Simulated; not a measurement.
Several settings on one geometry of Mn(nacnacMe)2 (C₁₄H₂₆MnN₄) (that of the charge 0 sextet, PBE-D4/def2-SVP). The program on 2 threads of AMD EPYC 7R13 on a shared host and a share (18 GiB) of an NVIDIA H100 80GB HBM3; times are rough.

```
atom   x (Å)   y (Å)   z (Å)
 Mn1  -0.001  -0.016   0.001
  N2   0.250  -0.042   2.048
  C3  -0.954  -0.066   2.863
  C4   1.450  -0.034   2.641
  C5   1.526  -0.051   4.156
  C6   2.688  -0.014   1.945
  C7   2.961  -0.002   0.551
  C8   4.423   0.020   0.148
  N9   2.021  -0.005  -0.402
 C10   2.417   0.008  -1.801
 H11  -1.025  -0.971   3.511
 H12  -1.844  -0.067   2.202
 H13  -1.044   0.819   3.535
 H14   1.005   0.827   4.594
 H15   1.024  -0.950   4.573
 H16   2.572  -0.044   4.511
 H17   3.578  -0.009   2.589
 H18   5.088   0.023   1.030
 H19   4.657   0.916  -0.466
 H20   4.680  -0.861  -0.478
 H21   3.029  -0.879  -2.091
 H22   3.008   0.912  -2.079
 H23   1.510   0.002  -2.439
 N24  -1.111   1.518  -0.818
 C25  -0.684   2.875  -0.520
 C26  -2.179   1.316  -1.598
 C27  -2.923   2.514  -2.157
 C28  -2.682   0.036  -1.954
 C29  -2.226  -1.262  -1.602
 C30  -3.015  -2.431  -2.161
 N31  -1.165  -1.505  -0.822
 C32  -0.793  -2.879  -0.523
 H33  -0.409   3.457  -1.431
 H34   0.214   2.843   0.130
 H35  -1.459   3.469   0.019
 H36  -3.301   3.168  -1.342
 H37  -2.255   3.147  -2.779
 H38  -3.783   2.206  -2.778
 H39  -3.567   0.053  -2.604
 H40  -3.854  -2.089  -2.794
 H41  -3.431  -3.060  -1.346
 H42  -2.369  -3.098  -2.771
 H43  -0.525  -3.466  -1.433
 H44  -1.598  -3.446   0.001
 H45   0.095  -2.882   0.141
```

Totals from different functionals, basis sets or treatments of relativity can't be compared as stabilities.

The 6-31G sets use Cartesian d functions.

Give the basis size and estimate the energy, ⟨S²⟩ and time of these runs.

```tsv
run	method	charge	state	further keys
1	UKS LDA (SPW92)/def2-TZVP	0	sextet	fitting: {mean_field: def2-universal-jkfit}; scf: {omitted_lower_state_checks: [starts]}
2	UHF/6-31G*	0	sextet	scf: {omitted_lower_state_checks: [starts]}
3	UKS RPBE-D4/def2-mTZVPP	0	sextet	fitting: {mean_field: def2-universal-jkfit}; scf: {omitted_lower_state_checks: [starts]}; forces asked
4	UKS PBE0/def2-mTZVP	0	sextet	fitting: {mean_field: def2-universal-jkfit}; scf: {omitted_lower_state_checks: [starts]}
```


| run | functions | energy (Eh) | ⟨S²⟩ | wall time |
| --- | --- | --- | --- | --- |
| 1 | 759 | -1910.2787 | 8.76 | 6 s |
| 2 | 358 | -1912.8503 | 8.76 | 3.7 s |
| 3 | 525 | -1919.6345 | 8.76 | 5.5 s |
| 4 | 453 | -1918.3044 | 8.76 | 4.7 s |
